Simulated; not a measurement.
**Molecular dynamics of BrFGeH₄**

The input (input.yaml):

```yaml
crystal:
  periodic: [false, false, false]
  atoms:
    - { symbol: Ge, position_ang: [-0.174033, 0.072554, -0.063018] }
    - { symbol: H, position_ang: [0.067896, -0.640907, 1.559445] }
    - { symbol: H, position_ang: [1.303739, 0.549236, -0.017652] }
    - { symbol: F, position_ang: [-0.882494, 1.436891, -0.921756] }
    - { symbol: H, position_ang: [-0.579899, -1.234542, -0.767888] }
    - { symbol: Br, position_ang: [-2.442265, 0.317503, 1.568137] }
    - { symbol: H, position_ang: [-0.875541, -0.383333, 1.794533] }
basis:
  gaussian: { orbitals: def2-SVP }
hamiltonian:
  xc: pbe
  dispersion: d4
md:
  timestep: 0.5
  n_steps: 200
  ensemble: nve
  temperature: 100.0
  initial_velocities: maxwell_boltzmann
  seed: 11908
```

Command:

```bash
$ dft run input.yaml --threads 2 --pin off --max-ram 3072MiB --backend cpu --events-out ev --progress --plain --runs-dir out
```

It starts at the highest image of a converged band, a first-order saddle point between two minima.

Output, in part (step lines, the closing report, with atoms numbered from 0):

```
md step     0: t =     0.00 fs  T =   100.0 K  F+E_penalty+E_count = -129306.14529089 eV  E_kin = 0.064630 eV  conserved = -129306.08066089 eV  (26 SCF iters)
md step     1: t =     0.50 fs  T =    98.6 K  F+E_penalty+E_count = -129306.14437416 eV  E_kin = 0.063712 eV  conserved = -129306.08066238 eV  (29 SCF iters)
md step     2: t =     1.00 fs  T =    94.2 K  F+E_penalty+E_count = -129306.14150049 eV  E_kin = 0.060852 eV  conserved = -129306.08064895 eV  (29 SCF iters)
md step     3: t =     1.50 fs  T =    87.1 K  F+E_penalty+E_count = -129306.13691674 eV  E_kin = 0.056296 eV  conserved = -129306.08062057 eV  (29 SCF iters)
md step     4: t =     2.00 fs  T =    78.2 K  F+E_penalty+E_count = -129306.13110232 eV  E_kin = 0.050523 eV  conserved = -129306.08057979 eV  (29 SCF iters)
md step     5: t =     2.50 fs  T =    68.4 K  F+E_penalty+E_count = -129306.12472838 eV  E_kin = 0.044197 eV  conserved = -129306.08053177 eV  (29 SCF iters)
md step     6: t =     3.00 fs  T =    58.9 K  F+E_penalty+E_count = -129306.11857643 eV  E_kin = 0.038093 eV  conserved = -129306.08048324 eV  (30 SCF iters)
md step     7: t =     3.50 fs  T =    51.0 K  F+E_penalty+E_count = -129306.11342297 eV  E_kin = 0.032980 eV  conserved = -129306.08044329 eV  (30 SCF iters)
[... lines left out ...]
Total energy: -129307.62245245 eV, -4751.9674772732 hartree
Atom 0 at    -0.564664     0.282836     0.070551 Å, force     2.161088    -2.337328    -0.554049 eV/Å
Atom 1 at     3.743643    -4.302501     4.882177 Å, force    -1.200215     0.200592     0.869592 eV/Å
Atom 2 at     0.765977     0.585091     0.821787 Å, force    -0.200245     0.023439    -0.009328 eV/Å
Atom 3 at    -0.522451     1.283106    -1.307945 Å, force    -0.345925     1.373307    -1.112010 eV/Å
Atom 4 at    -0.729701    -1.152240    -0.581084 Å, force     0.361110     0.414491     0.188529 eV/Å
Atom 5 at    -2.260464     0.255683     1.438719 Å, force    -1.975872     0.525915     1.487060 eV/Å
Atom 6 at     3.085395    -4.192518     5.359161 Å, force     1.200059    -0.200416    -0.869794 eV/Å
Dipole moment:     0.106607    -0.134001     0.202486 e Å
```

The steps, from the saved trajectory:

| time (fs) | T (K) | potential energy less start (eV) | conserved less start (meV/atom) |
| --- | --- | --- | --- |
| 0 | 100 | 0.000 | 0.00 |
| 3 | 59 | 0.027 | 0.03 |
| 6 | 52 | 0.031 | 0.02 |
| 9 | 65 | 0.023 | 0.01 |
| 12 | 30 | 0.045 | 0.03 |
| 15 | 50 | 0.032 | 0.02 |
| 18 | 93 | 0.005 | 0.01 |
| 21 | 88 | 0.008 | 0.03 |
| 24 | 188 | -0.057 | 0.01 |
| 27 | 340 | -0.155 | 0.04 |
| 30 | 648 | -0.354 | 0.01 |
| 33 | 963 | -0.557 | 0.08 |
| 36 | 1326 | -0.793 | -0.05 |
| 39 | 1611 | -0.977 | -0.07 |
| 42 | 1796 | -1.095 | 0.07 |
| 45 | 2001 | -1.228 | 0.05 |
| 48 | 2254 | -1.393 | -0.15 |
| 51 | 2432 | -1.508 | -0.14 |
| 54 | 2545 | -1.580 | 0.05 |
| 57 | 2662 | -1.656 | 0.07 |
| 60 | 2742 | -1.708 | -0.06 |
| 63 | 2764 | -1.722 | -0.11 |
| 66 | 2711 | -1.687 | -0.01 |
| 69 | 2646 | -1.645 | 0.07 |
| 72 | 2621 | -1.630 | -0.09 |
| 75 | 2513 | -1.560 | -0.16 |
| 78 | 2275 | -1.406 | -0.03 |
| 81 | 1978 | -1.213 | 0.11 |
| 84 | 1739 | -1.059 | 0.05 |
| 87 | 1641 | -0.997 | -0.14 |
| 90 | 1632 | -0.991 | -0.11 |
| 93 | 1751 | -1.066 | 0.08 |
| 96 | 2042 | -1.255 | 0.06 |
| 99 | 2351 | -1.455 | -0.07 |

The run went to its last step. The conserved energy stayed within 0.17 meV per atom of its start (net change 0.053 meV per atom), so the integration is sound. The kinetic energy rose, since the run started high on the potential surface and went downhill. It ends in pieces (BrFGeH2 + H2), so much of that is their flight and rotation, not heat. A run of 0.1 ps of so small a system gives no equilibrium averages. The orbitals stay closed-shell, which can raise the energy where a bond breaks towards radicals; this wasn't checked here.

Between its relaxed ends the band would form Ge1–Br6, H2–H7 and break Ge1–H2, Br6–H7. These pairs go: Ge1–Br6 2.80 → 2.18 Å, H2–H7 1.01 → 0.82 Å, Ge1–H2 1.79 → 7.92 Å, Br6–H7 1.73 → 7.98 Å. In the last frame they stand as after the step (other bonds may differ from the relaxed reactants and products). It ends as BrFGeH2 + H2. Pairs count as bonded within 1.25 times the sum of covalent radii (0.12 Å more for H–H).

Last frame:

```xyz
7
Properties=species:S:1:pos:R:3
Ge -0.565 0.283 0.071
H 3.744 -4.303 4.882
H 0.766 0.585 0.822
F -0.522 1.283 -1.308
H -0.730 -1.152 -0.581
Br -2.260 0.256 1.439
H 3.085 -4.192 5.359
```

Time of the run: 2.4 min on 2 threads of Intel(R) Xeon(R) 6975P-C (Granite Rapids), with other jobs on the host, peak memory 0.16 GiB.
